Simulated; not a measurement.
Starting geometry of a relaxation: C3H9Si (intended: SMILES [CH2][SiH](C)C), positions of C1 and Si2 exchanged.

```xyz
13

C     -0.0901     0.2338    -0.4910
Si    -0.1756     1.8865     0.3263
C     -1.4115    -0.9331     0.2517
C      1.6062    -0.5881    -0.1820
H     -0.4689     2.7800    -0.1957
H      0.0362     2.0323     1.3715
H     -0.3178     0.3711    -1.9388
H     -1.3474    -1.9248    -0.1858
H     -2.4120    -0.5535     0.0715
H     -1.2847    -1.0343     1.3259
H      2.3916    -0.0975    -0.7514
H      1.5917    -1.6349    -0.4691
H      1.8822    -0.5374     0.8670
```
Charge 0, spin multiplicity 2.

Calculation: PBE0/def2-TZVP, unrestricted.

After 16 energy evaluations the energy has fallen by 221.0 kcal/mol and it rearranges, SMILES CC(C)[SiH2]. Against the start: Newly counted as bonds: C1–C3 (1.91 → 1.53 Å), C1–C4 (1.91 → 1.53 Å), C1–H7 (1.47 → 1.10 Å). The end point (C1): minimum.

Final geometry:
```xyz
13

C      0.0351     0.0649    -0.4758
Si     0.0394     1.8576     0.1300
C     -1.1440    -0.7009     0.1257
C      1.3609    -0.6301    -0.1800
H     -1.2451     2.5488    -0.1874
H      0.2816     1.9213     1.6025
H     -0.1009     0.1113    -1.5634
H     -1.1688    -1.7286    -0.2547
H     -2.1029    -0.2351    -0.1130
H     -1.0635    -0.7580     1.2153
H      2.2048    -0.1221    -0.6526
H      1.3468    -1.6632    -0.5424
H      1.5566    -0.6658     0.8961
```

Another start of this set ends 11.3 kcal/mol lower at this level (the intended structure, SMILES [CH2][SiH](C)C; Cs). At the end point <S²> = 0.75. Bonds are judged by distance (1.2 times the sum of covalent radii, 1.32 for bridging hydrogen, 1.5 where pieces are held stiffly; atoms across a flat four-ring of two O, N, S or halogen bridges, and doubly bridged s-block atoms, are not joined).
